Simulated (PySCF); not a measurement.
# Bond energies at HF/def2-SVP beside a composite method

PySCF, lowest determinants of a PBE0 search. The composite is CCSD(T) extrapolated to the basis-set limit from two correlation-consistent sets, with core-valence (CV) and scalar-relativistic (SR) terms as its label shows; it has no spin–orbit coupling and nothing beyond (T).

| species | state (unpaired electrons) | De HF (eV) | De composite (eV) | composite | dissociates to |
| --- | --- | --- | --- | --- | --- |
| NaCl | singlet (closed shell) | 3.00 | 4.15 | CCSD(T)/CBS(DT)+CV+SR | Na + Cl |
| At2 | singlet (closed shell) | 0.35 | 1.81 | CCSD(T)/CBS(TQ) | At + At |
| CsBr | singlet (closed shell) | 3.08 | 4.07 | CCSD(T)/CBS(DT) | Cs + Br |
| BeCl | doublet (σ ↑) | 3.51 | 4.00 | CCSD(T)/CBS(TQ)+CV+SR | Be + Cl |
| TlI | singlet (closed shell) | 2.51 | 3.57 | CCSD(T)/CBS(DT)+CV | Tl + I |
| GeTe | singlet (closed shell) | 2.08 | 4.34 | CCSD(T)/CBS(DT) | Ge + Te |
| GeO⁺ | doublet (π ↑) | 1.65 | 3.75 | CCSD(T)/CBS(DT)+CV | Ge⁺ + O |
| PbS | singlet (closed shell) | 1.90 | 4.69 | CCSD(T)/CBS(DT)+CV | Pb + S |

Question: Does HF bind more or less than the composite, by how much on average, and where is the difference largest?

Answer: HF/def2-SVP binds less on average, method and basis taken together: the mean signed difference is -1.54 eV and the mean absolute one 1.54 eV; it is largest for PbS (-2.79 eV).

The molecules are drawn from runs that passed checks on state, spin purity and fit, so the hardest cases are missing and the errors look smaller than over all diatomics.

Correlated steps freeze the inner cores (5 to 37 orbitals); shallow outer-core shells are correlated. UHF and ROHF references stand side by side, which adds small steps between rows. Spin–orbit coupling is left out, which matters for elements this heavy, above all for dissociation energies. For an ion De counts to the pair picked by the measured ionisation energies or electron affinities, which need not be the lowest pair at this level. Where the molecule has an RHF reference, its open-shell atoms are computed with UHF. The CCSD T1 diagnostic is raised in GeTe, PbS, a sign that a single reference may not be enough there. States were picked by a PBE0 search and need not be the measured ground states.
